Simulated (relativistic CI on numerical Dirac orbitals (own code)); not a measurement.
# Calculated levels, Cm73+

Computed by Dirac-Coulomb-Breit CI, separate exchange-only KLI orbitals for each configuration, a model potential for QED, unscaled Slater integrals (own radial code, finite nucleus).

CI space (outside the closed core [Ne]): 3s²3p⁶3d⁵, 3s²3p⁵3d⁶, 3s²3p⁴3d⁷, 3s3p⁶3d⁶, 3p⁶3d⁷, 3s3p⁵3d⁷, 3s²3p⁶3d⁴4s, 3s²3p⁶3d⁴4p, 3s²3p⁴3d⁶4s, 3s²3p⁵3d⁵4s, 3s²3p⁶3d⁴4f, 3s²3p⁶3d³4s², 3s3p⁶3d⁵4s. Levels of other configurations are missing.

The lowest level is 3s²3p⁶3d⁵ ²D5/2, with 28 % of that term; Hund's rules for 3s²3p⁶3d⁵ give ⁶S with J = 5/2, of which the calculation keeps J, while another term leads.

```
No.  Configuration  Term     J   E (Ry)    %  Landé g           jj configuration (%)
  1      3s²3p⁶3d⁵    ²D   5/2   0.0000   28    1.209                     3d5/2 (99)
  2      3s²3p⁶3d⁵    ⁶S   5/2  16.5753   28    1.299           3d3/2^3 3d5/2^2 (99)
  3      3s²3p⁶3d⁵    ⁴G   7/2  17.6534   29    1.152          3d3/2^3 3d5/2^2 (100)
  4      3s²3p⁶3d⁵    ²H  11/2  17.6666   48    1.077          3d3/2^3 3d5/2^2 (100)
  5      3s²3p⁶3d⁵    ⁴D   3/2  17.9436   36    1.092          3d3/2^3 3d5/2^2 (100)
  6      3s²3p⁶3d⁵    ²G   9/2  18.3826   38    1.114          3d3/2^3 3d5/2^2 (100)
  7      3s²3p⁶3d⁵    ²D   5/2  18.8668   42    1.110           3d3/2^3 3d5/2^2 (99)
  8      3s²3p⁶3d⁵    ²F   7/2  19.2823   39    1.048          3d3/2^3 3d5/2^2 (100)
  9      3s²3p⁶3d⁵    ²S   1/2  19.5045   37    1.683           3d3/2^3 3d5/2^2 (98)
 10      3s²3p⁶3d⁵    ²D   3/2  21.3950   68    0.805           3d3/2^3 3d5/2^2 (99)
 11      3s²3p⁶3d⁵    ⁶S   5/2  34.1125   40    1.329           3d3/2^2 3d5/2^3 (99)
 12      3s²3p⁶3d⁵    ⁴G  11/2  34.9447   52    1.082          3d3/2^2 3d5/2^3 (100)
 13      3s²3p⁶3d⁵    ⁴D   7/2  35.0320   52    1.198          3d3/2^2 3d5/2^3 (100)
 14      3s²3p⁶3d⁵    ⁴G   9/2  35.1941   66    1.130          3d3/2^2 3d5/2^3 (100)
 15      3s²3p⁶3d⁵    ²I  13/2  35.3630  100    1.055          3d3/2^2 3d5/2^3 (100)
 16      3s²3p⁶3d⁵    ⁴D   1/2  35.9147   80    0.387          3d3/2^2 3d5/2^3 (100)
 17      3s²3p⁶3d⁵    ⁴P   3/2  35.9782   54    1.143           3d3/2^2 3d5/2^3 (99)
 18      3s²3p⁶3d⁵    ²F   5/2  36.0328   42    1.014           3d3/2^2 3d5/2^3 (99)
 19      3s²3p⁶3d⁵    ²H   9/2  36.5123   54    1.084          3d3/2^2 3d5/2^3 (100)
 20      3s²3p⁶3d⁵    ²G   7/2  36.7665   61    0.968          3d3/2^2 3d5/2^3 (100)
 21      3s²3p⁶3d⁵    ²D   3/2  37.0233   81    0.854           3d3/2^2 3d5/2^3 (98)
 22      3s²3p⁶3d⁵    ⁴F   5/2  37.1101   66    1.040          3d3/2^2 3d5/2^3 (100)
 23      3s²3p⁶3d⁵    ²G   7/2  37.7159   49    1.014           3d3/2^2 3d5/2^3 (99)
 24      3s²3p⁶3d⁵    ⁴P   1/2  37.7859   51    1.721           3d3/2^2 3d5/2^3 (97)
 25      3s²3p⁶3d⁵    ²G   9/2  38.6623   82    1.096          3d3/2^2 3d5/2^3 (100)
 26      3s²3p⁶3d⁵    ²P   3/2  40.3427   74    1.165           3d3/2^2 3d5/2^3 (99)
 27      3s²3p⁶3d⁵    ²D   5/2  40.8393   83    1.163           3d3/2^2 3d5/2^3 (99)
 28      3s²3p⁵3d⁶   ⁴G°  11/2  49.6883   44    1.240           3p3/2^3 3d5/2^2 (99)
 29      3s²3p⁵3d⁶   ²D°   5/2  50.5752   32    1.223           3p3/2^3 3d5/2^2 (99)
 30      3s²3p⁵3d⁶   ⁴F°   9/2  50.7377   39    1.223           3p3/2^3 3d5/2^2 (99)
 31      3s²3p⁵3d⁶   ⁴D°   7/2  51.1745   38    1.255           3p3/2^3 3d5/2^2 (99)
 32      3s²3p⁵3d⁶   ²P°   1/2  51.8497   43    1.094           3p3/2^3 3d5/2^2 (99)
 33      3s²3p⁶3d⁵    ⁴P   5/2  52.7869   32    1.255             3d3/2 3d5/2^4 (99)
 34      3s²3p⁵3d⁶   ⁴D°   7/2  53.3389   30    1.188           3p3/2^3 3d5/2^2 (99)
 35      3s²3p⁶3d⁵    ²F   7/2  53.7484   28    1.161            3d3/2 3d5/2^4 (100)
 36      3s²3p⁶3d⁵    ²H  11/2  53.7723   52    1.063            3d3/2 3d5/2^4 (100)
 37      3s²3p⁶3d⁵    ⁴D   3/2  54.0987   33    1.021            3d3/2 3d5/2^4 (100)
 38      3s²3p⁵3d⁶   ²P°   3/2  54.1183   37    1.301           3p3/2^3 3d5/2^2 (98)
 39      3s²3p⁶3d⁵    ²G   9/2  54.5610   46    1.106            3d3/2 3d5/2^4 (100)
 40      3s²3p⁶3d⁵    ²D   5/2  55.0788   53    1.100             3d3/2 3d5/2^4 (99)
 41      3s²3p⁵3d⁶   ²D°   5/2  55.4562   28    1.180           3p3/2^3 3d5/2^2 (98)
 42      3s²3p⁶3d⁵    ²G   7/2  55.4621   45    1.022            3d3/2 3d5/2^4 (100)
 43      3s²3p⁵3d⁶   ²P°   3/2  55.5604   27    1.314           3p3/2^3 3d5/2^2 (99)
 44      3s²3p⁶3d⁵    ²S   1/2  56.0720   40    1.462             3d3/2 3d5/2^4 (98)
 45      3s²3p⁶3d⁵    ²D   3/2  57.8589   73    0.834             3d3/2 3d5/2^4 (99)
 46      3s²3p⁵3d⁶   ⁶F°  11/2  66.8715   46    1.226   3p3/2^3 3d3/2^3 3d5/2^3 (99)
 47      3s²3p⁵3d⁶   ⁶F°   9/2  67.0513   38    1.315   3p3/2^3 3d3/2^3 3d5/2^3 (99)
 48      3s²3p⁵3d⁶   ⁴H°  13/2  67.2726   68    1.163  3p3/2^3 3d3/2^3 3d5/2^3 (100)
 49      3s²3p⁵3d⁶   ⁴P°   5/2  67.8965   24    1.257   3p3/2^3 3d3/2^3 3d5/2^3 (99)
 50      3s²3p⁵3d⁶   ²D°   3/2  67.9293   30    1.031   3p3/2^3 3d3/2^3 3d5/2^3 (99)
 51      3s²3p⁵3d⁶   ⁴F°   7/2  67.9549   33    1.314   3p3/2^3 3d3/2^3 3d5/2^3 (99)
 52      3s²3p⁵3d⁶   ⁴I°  15/2  68.0216   65    1.132  3p3/2^3 3d3/2^3 3d5/2^3 (100)
 53      3s²3p⁵3d⁶   ⁶D°   9/2  68.1471   22    1.196   3p3/2^3 3d3/2^3 3d5/2^3 (99)
 54      3s²3p⁵3d⁶   ²F°   7/2  68.3588   35    1.123  3p3/2^3 3d3/2^3 3d5/2^3 (100)
 55      3s²3p⁵3d⁶   ⁴P°   1/2  68.8612   34    1.681   3p3/2^3 3d3/2^3 3d5/2^3 (99)
 56      3s²3p⁵3d⁶   ²I°  13/2  68.8733   46    1.111  3p3/2^3 3d3/2^3 3d5/2^3 (100)
 57      3s²3p⁵3d⁶   ⁴G°  11/2  69.0172   40    1.134   3p3/2^3 3d3/2^3 3d5/2^3 (99)
 58      3s²3p⁵3d⁶   ²G°   9/2  69.0872   32    1.116   3p3/2^3 3d3/2^3 3d5/2^3 (99)
 59      3s²3p⁵3d⁶   ⁴D°   3/2  69.2202   25    1.242   3p3/2^3 3d3/2^3 3d5/2^3 (99)
 60      3s²3p⁵3d⁶   ⁴D°   7/2  69.5060   30    1.155   3p3/2^3 3d3/2^3 3d5/2^3 (99)
 61      3s²3p⁵3d⁶   ⁴D°   5/2  70.0364   20    1.153   3p3/2^3 3d3/2^3 3d5/2^3 (99)
 62      3s²3p⁵3d⁶   ⁴G°   9/2  70.4433   36    1.133   3p3/2^3 3d3/2^3 3d5/2^3 (99)
 63      3s²3p⁵3d⁶   ⁴D°   5/2  70.5615   41    1.229   3p3/2^3 3d3/2^3 3d5/2^3 (99)
 64      3s²3p⁵3d⁶   ²P°   3/2  70.6038   32    1.133   3p3/2^3 3d3/2^3 3d5/2^3 (98)
 65      3s²3p⁵3d⁶   ²H°  11/2  71.1672   58    1.110   3p3/2^3 3d3/2^3 3d5/2^3 (99)
 66      3s²3p⁵3d⁶   ²F°   7/2  71.2350   40    1.091   3p3/2^3 3d3/2^3 3d5/2^3 (99)
 67      3s²3p⁵3d⁶   ²F°   5/2  71.4113   27    1.171   3p3/2^3 3d3/2^3 3d5/2^3 (98)
 68      3s²3p⁵3d⁶   ⁴D°   7/2  71.4829   24    1.117   3p3/2^3 3d3/2^3 3d5/2^3 (98)
 69      3s²3p⁵3d⁶   ²D°   3/2  71.6472   40    1.173   3p3/2^3 3d3/2^3 3d5/2^3 (99)
 70      3s²3p⁵3d⁶   ⁴D°   5/2  71.8720   30    1.207   3p3/2^3 3d3/2^3 3d5/2^3 (99)
```

Energies count from the lowest computed level; ° marks odd parity. Filled j subshells are mostly left out of the jj labels.

The mean weight of the leading LS term, summed over parents, in these 70 levels is 45 %, and that of the leading jj configuration (from the same eigenvectors) 99 %, so jj coupling describes them better and the LS labels are nominal.

At this charge energies of transitions that change n are usually good to better than 1 %, and those within a shell (Δn = 0) to a few per cent.

LS names give the leading component of a level, which can be under half, so a name can repeat, a term be missing and a line seem to break the LS rules.

The run behind this took 1.5 s (wall time) on one thread (processor not recorded).
